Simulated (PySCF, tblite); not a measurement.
Isomers of C6H13FOSi2. Method: GFN2-xTB as coded in tblite; computed harmonic values from a numerical Hessian at the method's own geometry, unscaled. This tight-binding method is rough: wavenumbers can miss measured ones by several per cent, in bad cases by 10 to 20. Modes of hydrogen on silicon can be 10 to 20 % off. One conformer each.

Electronic energies: PBE0/pcSseg-1 single points on the GFN2-xTB geometries (PySCF, gas phase).

```json
{"SMILES": "CO/C([SiH3])=C(/F)[SiH2]C1CC1", "electronic energy, lowest = 0 (kJ/mol)": "191.6"}
{"SMILES": "COC[SiH2]C1=CC[SiH2][C@@H]1F", "electronic energy, lowest = 0 (kJ/mol)": "97.7"}
{"SMILES": "C=C[Si@@H]1[C@H](CF)C[Si@@H]1OC", "electronic energy, lowest = 0 (kJ/mol)": "18.9"}
{"SMILES": "C[SiH2]C[C@@H]1CC(=O)[SiH2][C@H]1F", "electronic energy, lowest = 0 (kJ/mol)": "5.8"}
{"SMILES": "C[SiH2]C(=O)[C@@H]1CC[SiH2][C@H]1F", "electronic energy, lowest = 0 (kJ/mol)": "0.0"}
```

**Question.** How do GFN2-xTB zero-point energies change the relative energies?

**Answer.** 
```csv
SMILES,ZPE (kJ/mol),of it from modes above 1550 cm⁻¹,electronic (kJ/mol),"with ZPE, lowest = 0 (kJ/mol)",lowest mode (cm⁻¹),rings
C[SiH2]C(=O)[C@@H]1CC[SiH2][C@H]1F,449.0,225.5,0.0,0.0,13,1
C[SiH2]C[C@@H]1CC(=O)[SiH2][C@H]1F,447.5,225.4,5.8,4.3,43,1
C=C[Si@@H]1[C@H](CF)C[Si@@H]1OC,455.6,232.2,18.9,25.6,15,1
COC[SiH2]C1=CC[SiH2][C@@H]1F,443.1,222.1,97.7,91.8,28,1
CO/C([SiH3])=C(/F)[SiH2]C1CC1,436.6,222.2,191.6,179.1,16,1
```

The zero-point energies span 19.0 kJ/mol, from `CO/C([SiH3])=C(/F)[SiH2]C1CC1` to `C=C[Si@@H]1[C@H](CF)C[Si@@H]1OC`. The order is unchanged.

**Question.** And how do the electronic energies of GFN2-xTB itself compare?

**Answer.** `C[SiH2]C(=O)[C@@H]1CC[SiH2][C@H]1F` 0.0; `C[SiH2]C[C@@H]1CC(=O)[SiH2][C@H]1F` 11.2; `C=C[Si@@H]1[C@H](CF)C[Si@@H]1OC` 38.7; `COC[SiH2]C1=CC[SiH2][C@@H]1F` 70.2; `CO/C([SiH3])=C(/F)[SiH2]C1CC1` 105.2 kJ/mol, lowest = 0. Against the energies above, taken from the same isomer `C[SiH2]C(=O)[C@@H]1CC[SiH2][C@H]1F`, the largest difference is 86.4 kJ/mol.

Wall times with 23 atoms in the input: PBE0/pcSseg-1 NMR shielding in PySCF (5 runs), 88 s to 2.5 min each. They ran on one thread of Arm Neoverse N1 or Arm Neoverse V1. Each time covers all that its run computed. The hosts were shared with other jobs, which can slow a run.
